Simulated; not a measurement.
Results of a calculation; reference values are marked as such.
Question: Mean orbital radii <r> (bohr) of the americium ion Am+, [Rn] 5f7 7s1, of relativity; Dirac values are averaged over j with weights 2j + 1. Spin-unpolarised spherical Kohn-Sham, PBE, point nucleus unless stated (finite: rms radius 5.9048 fm), a radial shooting solver on a logarithmic mesh with Libxc functionals. A level marked "c x" has the speed of light scaled by that factor and shares open shells by 2j + 1; other Dirac levels either fill j = l - 1/2 first or share by 2j + 1.

| shell | non-rel. |
|---|---|
| 3d | 0.1354 |
| 4s | 0.3505 |
| 4p | 0.3494 |
| 4d | 0.3443 |
| 4f | 0.3286 |
| 5s | 0.7178 |
| 5p | 0.7464 |
| 5d | 0.8247 |
| 6s | 1.630 |
| 6p | 1.845 |
| 5f | 1.201 |
| 7s | 4.335 |

Give the values at the level "Dirac, low j first".

Answer: 
shell  Dirac, low j first  change of magnitude (%)
3d                 0.1329                    -1.89
4s                 0.3036                   -13.39
4p                 0.3263                    -6.59
4d                 0.3407                    -1.03
4f                 0.3344                    +1.76
5s                 0.6266                   -12.70
5p                 0.7029                    -5.84
5d                 0.8266                    +0.24
6s                  1.391                   -14.70
6p                  1.734                    -5.99
5f                  1.366                   +13.71
7s                  3.731                   -13.93

Time and hardware: of two timed runs behind this, the shorter needed 0.15 s of wall time and the longer 0.24 s, on one thread (processor not recorded).
